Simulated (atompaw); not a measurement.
# PBE PAW (atompaw) dataset for ruthenium, scalar-relativistic all-electron reference.

ruthenium, PAW, made with atompaw 4.2.0.5 (PBE, scalar-relativistic). Core [Kr], reference 4d7 5s0.5 5p0.5. Waves: 5s (bound): rc 2.35 bohr; 5s channel at 5 Ry: rc 3.00 bohr; 5p (bound): rc 3.00 bohr; 5p channel at 0.4 Ry: rc 3.00 bohr; 4d (bound): rc 1.55 bohr; 4d channel at 3.75 Ry: rc 1.55 bohr. Local part: vpsmatchnc scheme with l = 3 at 1 Ry, radius 2.20 bohr. Core correction: smooth core density matched at 3.00 bohr. Augmentation charge: sinc compensation charge, radius 2.85 bohr; PAW radius 3.00 bohr; waves and projectors: modrrkj vanderbiltortho.

All-electron outer shells of the reference configuration (PBE, scalar-relativistic, ld1.x):

```csv
shell,level (eV),outermost node (bohr),outermost maximum (bohr)
4s,-77.22,0.48,0.92
4p,-47.28,0.49,0.98
4d,-6.03,0.48,1.21
5s,-4.82,1.24,2.69
5p,-1.36,1.41,3.87
```

Problem. Does this generation succeed?

Solution. No. atompaw 4.2.0.5 stopped with "atompaw: The overlap operator has at least one negative eigenvalue!": the overlap operator built from these waves and projectors is not positive definite.

The atompaw run behind this lasted 3.8 s of wall time on one thread (processor not recorded).
